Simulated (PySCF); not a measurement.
A series of related molecules.

All values: CAM-B3LYP/def2-SVPD (PySCF) at PBE0-D3(BJ)/def2-SVP geometries, gas phase, one conformer each. Core orbitals are frozen in the response; Δα² is half the sum of the squared differences of the principal polarisabilities.

(1) Rank by mean static polarisability, lowest first.
A. `[SiH3]C[Si@@H]1CC[SiH2]N1`
B. `C(C[Si@@H]1N[SiH2]CC1)=C`
C. `[SiH3]N([SiH3])[Si@@H]1CC[SiH2]N1`
D. `COC[Si@H]1CC[SiH2]N1`

(2) Rank by dipole moment, lowest first.
A. `[CH3:1][O:2][CH2:3][Si@H:4]1[CH2:5][CH2:6][SiH2:7][NH:8]1` with C1–O2–C3–Si4 180°, O2–C3–Si4–C5 -46°, C3–Si4–C5–C6 145°, Si4–C5–C6–Si7 -34°, C5–C6–Si7–N8 29°, C6–Si7–N8–Si4 -12°
B. `[SiH3:1][N:2]([SiH3:3])[Si@@H:4]1[CH2:5][CH2:6][SiH2:7][NH:8]1` with Si1–N2–Si4–C5 -100°, N2–Si4–C5–C6 -141°, Si4–C5–C6–Si7 35°, C5–C6–Si7–N8 -29°, C6–Si7–N8–Si4 11°
C. `[CH2:1]=[CH:2][CH2:3][Si@H:4]1[CH2:5][CH2:6][SiH2:7][NH:8]1` with C1–C2–C3–Si4 99°, C2–C3–Si4–C5 58°, C3–Si4–C5–C6 148°, Si4–C5–C6–Si7 -36°, C5–C6–Si7–N8 29°, C6–Si7–N8–Si4 -10°

Answers

(1) D (16.26 Å³), B (17.42 Å³), A (17.70 Å³), C (20.36 Å³).

(2) C (0.34 D), B (0.69 D), A (1.54 D).

All values together:

```tsv
SMILES	formula	μ (D)	HOMO (eV)	LUMO (eV)	α (Å³)	Δα (Å³)	electrons	α per electron (Å³)	ΔSCF removal energy (eV)
COC[Si@H]1CC[SiH2]N1	C4H13NOSi2	1.54	-8.44	1.16	16.26	3.29	80	0.203	9.04
[SiH3]C[Si@@H]1CC[SiH2]N1	C3H13NSi3	0.69	-8.51	1.04	17.70	5.74	80	0.221	9.09
[SiH3]N([SiH3])[Si@@H]1CC[SiH2]N1	C2H14N2Si4	0.69	-8.54	0.95	20.36	5.19	96	0.212	9.02
C=CC[Si@H]1CC[SiH2]N1	C5H13NSi2	0.34	-8.19	1.12	17.42	7.20	78	0.223	8.82
CCC[Si@H]1CC[SiH2]N1	C5H15NSi2	0.71	-8.39	1.15	17.37	5.42	80	0.217	8.98
```

Conformers: `[CH3:1][O:2][CH2:3][Si@H:4]1[CH2:5][CH2:6][SiH2:7][NH:8]1` with C1–O2–C3–Si4 180°, O2–C3–Si4–C5 -46°, C3–Si4–C5–C6 145°, Si4–C5–C6–Si7 -34°, C5–C6–Si7–N8 29°, C6–Si7–N8–Si4 -12°; `[SiH3:1][CH2:2][Si@@H:3]1[CH2:4][CH2:5][SiH2:6][NH:7]1` with Si1–C2–Si3–C4 -61°, C2–Si3–C4–C5 -148°, Si3–C4–C5–Si6 36°, C4–C5–Si6–N7 -29°, C5–Si6–N7–Si3 10°; `[SiH3:1][N:2]([SiH3:3])[Si@@H:4]1[CH2:5][CH2:6][SiH2:7][NH:8]1` with Si1–N2–Si4–C5 -100°, N2–Si4–C5–C6 -141°, Si4–C5–C6–Si7 35°, C5–C6–Si7–N8 -29°, C6–Si7–N8–Si4 11°; `[CH2:1]=[CH:2][CH2:3][Si@H:4]1[CH2:5][CH2:6][SiH2:7][NH:8]1` with C1–C2–C3–Si4 99°, C2–C3–Si4–C5 58°, C3–Si4–C5–C6 148°, Si4–C5–C6–Si7 -36°, C5–C6–Si7–N8 29°, C6–Si7–N8–Si4 -10°; `[CH3:1][CH2:2][CH2:3][Si@H:4]1[CH2:5][CH2:6][SiH2:7][NH:8]1` with C1–C2–C3–Si4 179°, C2–C3–Si4–C5 66°, C3–Si4–C5–C6 148°, Si4–C5–C6–Si7 -35°, C5–C6–Si7–N8 27°, C6–Si7–N8–Si4 -8°.

Run times: 5 timed runs behind this (TDDFT CAM-B3LYP/def2-SVPD; inputs of 20 to 23 atoms) needed 2.8 to 8.2 min of wall time each (median 5.2 min), on one thread of Intel Xeon 6975P-C or Intel Xeon Platinum 8488C. The hosts were shared, so the times are rough.
